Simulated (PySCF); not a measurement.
Input for PySCF:
```python
from pyscf import gto, scf

mol = gto.Mole()
mol.atom = '''
    B     0.002713    0.144076    0.007331
    H    -1.049928   -0.341529    0.000979
    H     1.036363   -0.378852   -0.037633
'''
mol.basis = 'def2-tzvp'
mol.charge = 0
mol.spin = 1
mol.verbose = 4
mol.build()

mf = scf.UHF(mol)
mf.kernel()
mf.analyze()
```

**Question.** What does this run give for the dipole moment, nuclear repulsion energy, HOMO energy?

**Answer.** 
| Quantity | Result |
|---|---|
| dipole moment | 0.48 D |
| nuclear repulsion energy | 4.8183 Eh |
| HOMO energy | -9.47 eV |

These values belong to the state on which the SCF converged, which isn't shown to be the lowest.
